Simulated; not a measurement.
Consider the redistribution: `C[O][Al]([SH])[Br]` + `O[CH2][SnH]([F])[Cl]` → `O[CH2][Al]([SH])[Br]` + `C[O][SnH]([F])[Cl]`.

Program: an electronic-structure code. Geometries: PBE0-D4/def2-TZVP. ΔE: electronic, gas phase. CCSD(T)/CBS adds triple-zeta CCSD(T) − MP2 to the extrapolated MP2 energy (def2 sets, frozen cores). DFT in def2-TZVPP. Elements past krypton have def2 core potentials. For Br, Sn outer-core shells are correlated without core-valence functions, which leaves a few kJ/mol of doubt a bond. Scalar relativity is left out up to krypton. One conformer a species, not always the lowest.

| level | ΔE (kcal/mol) | difference from CCSD(T)/CBS |
| --- | --- | --- |
| PBE-D4 | 23.7 | -1.3 |
| r2SCAN-D4 | 25.3 | 0.3 |
| PBE0-D4 | 25.2 | 0.2 |
| ωB97X-V | 25.1 | 0.1 |
| PBE0 | 25.4 | 0.4 |
| MP2/def2-TZVPP | 26.7 | 1.7 |
| SCS-MP2/def2-TZVPP | 26.5 | 1.5 |
| CCSD(T)/def2-TZVPP | 26.0 | 1.0 |
| MP2/def2-QZVPP | 26.0 | 1.0 |
| HF/CBS(def2) | 27.2 | 2.2 |
| CCSD(T)/CBS | 25.0 | 0 |

Largest T1 diagnostic among the species: 0.014.

From PBE to PBE0 (25 % exact exchange), in def2-TZVPP and without D4, ΔE moves by +1.4 kcal/mol. In def2-TZVPP, CCSD(T) changes the Hartree–Fock value by −1.6 kcal/mol (the triples alone add −0.7 kcal/mol) and MP2 changes it by −0.9 kcal/mol.

CCSD(T)/CBS has its own doubt, a few kJ/mol and more with outer-core shells, so smaller differences from it don't rank the levels.

Wall times of runs on species here (9 atoms): PBE-D4/def2-TZVPP single point (4 runs), 2 to 2.5 s each; r2SCAN-D4/def2-TZVPP single point (4 runs), 3.8 to 4.9 s each; PBE0-D4/def2-TZVP relaxation (4 runs), 33 s to 2.1 min each; CCSD(T)/def2-TZVPP single point (4 runs), 67 s to 3.9 min each. They ran on 4 threads of Arm Neoverse V1 (where recorded). Some hosts were shared, so the times are rough. The program was a development build.
